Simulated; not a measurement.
Task: These are the eigenvalues of the occupied orbitals of an atom or ion with whole-number occupations (eV). All-electron calculation, Dirac Kohn-Sham, PBE, spin-unpolarised, spherical densities, finite nucleus; Fermi nuclear charge, rms radius of each element as measured or else 0.836 A^(1/3) + 0.57 fm. Program: a radial shooting solver on a logarithmic mesh with Libxc functionals.

orbital  eigenvalue
1s1/2     -153295.6
2s1/2     -29982.79
2p1/2     -29085.22
2p3/2     -22255.22
3s1/2     -7862.548
3p1/2     -7438.084
3p3/2     -5818.705
3d3/2     -5152.213
3d5/2     -4848.701
4s1/2     -2160.989
4p1/2     -1960.310
4p3/2     -1514.896
4d3/2     -1199.356
4d5/2     -1121.743
4f5/2     -706.0192
4f7/2     -684.0809
5s1/2     -539.1051
5p1/2     -454.3194
5p3/2     -335.9014
5d3/2     -211.9268
5d5/2     -194.5379
6s1/2     -112.4747
6p1/2      -85.9484
6p3/2      -65.9635
5f5/2      -56.2278
5f7/2      -53.4304

Which element is it, and in what charge state? The configuration may be excited. Open shells, if any, are shared by 2j + 1.

Result: Z = 103, lawrencium, charge +4: Lr4+ in [Rn] 5f13. The list shows which subshells hold electrons but not how many an open one holds; the 1s level, -5633.5 hartree, gives Z - s = 106.1 by -(Z - s)^2/2, which with screening and relativity narrows Z to a few neighbours, and the depths of the outer levels then fix element, charge and occupations together.

The calculation behind this took 0.22 s of wall time on one thread (processor not recorded).
